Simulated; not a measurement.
Values are calculated unless marked as measured or tabulated.
Problem. Excited configurations of No II: one electron is placed in a higher orbital outside [Rn] 5f14. The ground configuration is [Rn] 5f14 7s1. Code: a radial shooting solver on a logarithmic mesh with Libxc functionals. Model: scalar-relativistic Kohn-Sham, PBEsol, spin-polarised, spherical densities, point nucleus; open shells are filled with parallel spins first (spin-orbit coupling, left out, can overturn this in heavy ions). Excitation = E - E(ground); binding = E(ion) - E, where the ion is the core of charge +2; n* = 2/sqrt(2 binding) in atomic units, and the quantum defect is n - n*.

| outer orbital | excitation (eV) | binding (eV) | n* | quantum defect | eigenvalue (eV) | <r> (bohr) |
|---|---|---|---|---|---|---|
| 6d | 3.874 | 9.198 | 2.432 | 3.568 | -5.837 | 3.125 |
| 6f | 9.510 | 3.561 | 3.909 | 2.091 | -2.583 | 8.650 |
| 7d | 8.379 | 4.693 | 3.405 | 3.595 | -3.577 | 7.678 |
| 7f | 10.685 | 2.387 | 4.775 | 2.225 | -1.839 | 14.86 |

Estimate the row for 7p.

Solution. excitation (eV) 4.783; binding (eV) 8.288; n* 2.562; quantum defect 4.438; eigenvalue (eV) -6.404; <r> (bohr) 4.734. The Delta-SCF ionisation energy is 13.071 eV (NIST Atomic Spectra Database: 12.93 eV, theoretical). Self-interaction in the functional shifts the binding energies and quantum defects, so they are the method's values and not measured ones.

Time and hardware: 7 timed runs behind this needed 0.41 to 0.5 s of wall time each (median 0.45 s), on one thread (processor not recorded).
